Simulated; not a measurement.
A nudged elastic band was laid between two geometries of C$_{2}$H$_{4}$ClFOSi (10 atoms, charge 0, multiplicity 1).

Theory: RKS PBE-D4/def2-SVP.

| Quantity | Value |
| --- | --- |
| movable images | 5 |
| climbing image | yes |
| spring | 5.0 eV/Å² |
| optimiser | quadratic models (default) |
| start path | through a guess of the saddle point |
| force threshold | 0.03 eV/Å |
| iteration limit | 60 |
| end points | relaxed |

Image 0:

```xyz
10
Properties=species:S:1:pos:R:3
F -1.805 -0.336 0.325
C -0.496 -0.060 0.020
C 0.267 -1.320 -0.293
Cl -0.347 -2.121 -1.791
O -0.375 0.996 -0.915
Si 0.240 1.547 0.611
H 1.338 -1.092 -0.451
H 0.162 -2.040 0.541
H -0.609 2.541 1.332
H 1.709 1.834 0.623
```

Image 6:

```xyz
10
Properties=species:S:1:pos:R:3
F -1.741 -0.054 0.224
C -0.388 0.109 0.271
C 0.327 -1.173 -0.079
Cl 0.340 -1.468 -1.887
O -0.010 1.181 -0.628
Si 0.573 1.447 1.346
H 1.387 -1.141 0.233
H -0.180 -2.032 0.398
H -0.710 2.281 1.523
H 0.486 0.800 -1.398
```

Question: Which bonds break or form, and what moves?

Answer: Bonds broken: Si6–H10. Bonds formed: O5–H10.

Question: What energy profile does the band end with?

Answer: The run converged. The highest image is number 3 of 0 to 6, 202.4 kJ/mol above the first end and 103.1 kJ/mol above the last; the last end lies 99.3 kJ/mol above the first. A vibrational analysis at the climbing image gives one clearly imaginary mode, 1321i cm⁻¹: a first-order saddle point. The orbitals stay closed-shell, which can raise the energy where a bond breaks towards radicals; this wasn't checked here.

```tsv
image	path coordinate (Å)	energy (kJ/mol)	Si6–H10 (Å)	O5–H10 (Å)
0	0.00	0.0	1.50	2.72
1	0.59	18.9	1.48	2.46
2	1.17	112.2	1.48	1.94
3	1.76	202.4	1.63	1.32
4	2.48	133.7	2.20	0.99
5	3.19	105.7	2.67	0.98
6	3.91	99.3	2.82	0.99
```

Question: What is the geometry of the highest image?

Answer: 
```xyz
10
Properties=species:S:1:pos:R:3
F -1.700 -0.041 0.177
C -0.341 0.055 0.008
C 0.288 -1.297 -0.207
Cl -0.241 -2.058 -1.758
O -0.032 1.046 -0.890
Si 0.466 1.454 1.125
H 1.389 -1.190 -0.240
H 0.009 -1.978 0.619
H -0.760 2.256 1.559
H 1.004 1.704 -0.389
```

Question: What are the harmonic wavenumbers there?

Answer: 1321i, 82, 137, 222, 312, 351, 392, 482, 575, 619, 698, 766, 817, 871, 899, 1072, 1192, 1232, 1267, 1385, 1888, 2046, 3025, 3099 cm⁻¹.

The run took 41 s on 2 threads of AMD EPYC 9R45 96-Core Processor (Zen 5) (shared host), peak memory 0.18 GiB.
